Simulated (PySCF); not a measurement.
**Computed structure and properties of [Gd(H2CO)2]3+**

System: [Gd(H2CO)2]3+ (singlet in the valence; each metal's 4f electrons, 7 of them, lie in its core potential, out of spins and levels); start: displaced along the imaginary mode (D2). Method: PySCF 2.14.0, RKS PBE, Gd lcecp-1-SVP with ECP53, O def2-SVP, C def2-SVP, H def2-SVP; non-relativistic Hamiltonian with scalar-relativistic core potentials where named; density fitting; no spin-orbit coupling.

Input of the relaxation:

```python
mol = gto.M(atom='''
Gd    -0.00000     0.00000     0.00000
O     -0.00000     0.00000     2.20162
C     -0.00000     0.00000     3.46483
H      0.97297    -0.25000     4.01957
H     -0.97297     0.25000     4.01957
O      0.00000    -0.00000    -2.20162
C      0.00000    -0.00000    -3.46483
H      0.97297     0.25000    -4.01957
H     -0.97297    -0.25000    -4.01957''',
    basis={'Gd': 'lcecp-1-SVP', 'O': 'def2-SVP', 'C': 'def2-SVP', 'H': 'def2-SVP'},
    ecp={'Gd': 'lcecp-1-SVP'},
    charge=3, spin=0)
mf = dft.RKS(mol, xc='PBE')
mf.grids.atom_grid = (50, 194)  # f atoms: unpruned, at least (60, 302)
mf = mf.density_fit()  # fitting sets: Gd AutoAux, O def2-universal-JKFIT, C def2-universal-JKFIT, H def2-universal-JKFIT
mf.conv_tol = 1e-08; mf.max_cycle = 55
mf.kernel(dm0)  # dm0: converged density of the start geometry
# quasi-Newton relaxation in Cartesian coordinates to a largest gradient under 0.00045 Eh/bohr, steps kept in the point group
```

Run from Python with OMP_NUM_THREADS=2; the lines above give its settings. Where DIIS fails, smearing, a level shift and second-order steps follow.
It took 75 s on 2 threads of Arm Neoverse V1, on a shared host, from the converged density of the start.

Course of the relaxation:

```
step  energy above end (eV)  largest force component within the symmetry (eV/Å)
   0                 0.0893                                               0.730
   1                 0.0378                                               0.072
   2                 0.0309                                               0.084
   3                 0.0267                                               0.195
   4                 0.0220                                               0.246
   5                 0.0129                                               0.137
   6                 0.0098                                               0.104
   7                 0.0065                                               0.100
   8                 0.0027                                               0.062
   9                 0.0011                                               0.063
  10                 0.0008                                               0.082
  11                 0.0001                                               0.022
  12                 0.0000                                               0.005
```

Relaxed geometry (D2d):

```xyz
9

Gd    0.0000    0.0000    0.0000
O     0.0000    0.0000    2.2011
C     0.0000    0.0000    3.4629
H     0.6921   -0.6838    4.0178
H    -0.6921    0.6838    4.0178
O     0.0000    0.0000   -2.2011
C     0.0000    0.0000   -3.4629
H     0.6921    0.6838   -4.0178
H    -0.6921   -0.6838   -4.0178
```

```tsv
contact	Å
Gd1–O2 (H2CO)	2.201
Gd1–O6 (H2CO)	2.201
```

On the finer grid (75, 302):

* HOMO: -21.48 eV
* LUMO: -18.16 eV
* Dipole about the centre of mass: 0.00 D
* Set of Mulliken populations of Gd1 outside the core potential: s 2.08, p 6.12, d 0.71, f 0.04
* D3(BJ) dispersion energy (not in the energies): -0.142 eV

| atom | Mulliken (e) | Löwdin (e) | spin (e) |
| --- | --- | --- | --- |
| Gd1 | 2.05 | 1.80 | 0.00 |
| O2 | -0.31 | -0.08 | 0.00 |
| C3 | 0.32 | 0.44 | 0.00 |
| H4 | 0.23 | 0.12 | 0.00 |
| H5 | 0.23 | 0.12 | 0.00 |
| O6 | -0.31 | -0.08 | 0.00 |
| C7 | 0.32 | 0.44 | 0.00 |
| H8 | 0.23 | 0.12 | 0.00 |
| H9 | 0.23 | 0.12 | 0.00 |

The 4f levels lie in the core potential and are missing. Their spin isn't counted.

On the grid (50, 194), as all that follows. Harmonic modes: 2 unstable but soft, so probably a saddle point, though modes this soft are near the noise (counted below −25 cm⁻¹); lowest -35 cm⁻¹ (negative: unstable), highest 3075 cm⁻¹, zero-point energy 1.519 eV.

Taking off one H2CO (charge 0, singlet; the rest: singlet) in vacuum, both parts rigid, costs 4.65 eV; the small basis without counterpoise inflates it. Parting with an electron moved from the ligand to the metal can be far cheaper, even downhill.

Rigid scan of H2CO along the line from its metal:

distance to O2 (Å), energy (eV) and a bar:
```
     1.90      0.885 ##############################
     2.00      0.334 ###########
     2.10      0.071 ##
     2.20      0.000 
     2.30      0.053 ##
     2.40      0.182 ######
     2.60      0.546 ###################
```

One start shape was tried, so this needn't be the lowest isomer.

An lcecp potential fixes the number of 4f electrons, so in runs with it no electron can move into or out of that shell.
